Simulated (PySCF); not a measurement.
## BAt: frontier orbitals

RHF at R = 2.233 Å; basis B def2-TZVPP, At def2-TZVPP with ECP60; scalar-relativistic core potentials; PySCF 2.14. State: ¹Σ⁺ (singlet), closed shell. Only the outer orbitals are listed, counted within each symmetry, core potentials removing the inner ones.

```
orbital  occ.  ε (eV)  on B (%)          main shells (%)
     5σ     2  -26.59         9                  91 At s
     6σ     2  -15.70        60          58 B s, 33 At p
     3π     2  -10.40         7                  93 At p
     3π     2  -10.40         7                  93 At p
     7σ     2   -9.51        67  33 B p, 33 At p, 33 B s
     4π     0    1.02        92                   92 B p
     4π     0    1.02        92                   92 B p
     8σ     0    2.82        56          62 B p, 56 At p
```

Problem. Which are the highest filled and the lowest empty level, where do they sit, and how wide is the gap?

Solution. Highest filled 7σ at -9.51 eV (in %: 33 B p, 33 At p, 33 B s); lowest empty 4π at 1.02 eV (in %: 92 B p); the gap at RHF is 10.53 eV. An empty level above zero is unbound, and its energy depends on the basis.

| Item | Value |
| --- | --- |
| bond order (Mayer) | 1.35 |
| ⟨S²⟩ | 0.000 |
| charge on B (Mulliken, basis-dependent) | 0.02 |
| charge on B (Löwdin, basis-dependent) | -0.43 |
| dipole moment (positive dipole means B(−)At(+)) | 1.03 D |
| polarisability along the bond | 80.5 bohr³ |
| polarisability across the bond | 42.0 bohr³ |

Spin–orbit coupling is left out, which matters for elements this heavy, above all for dissociation energies.
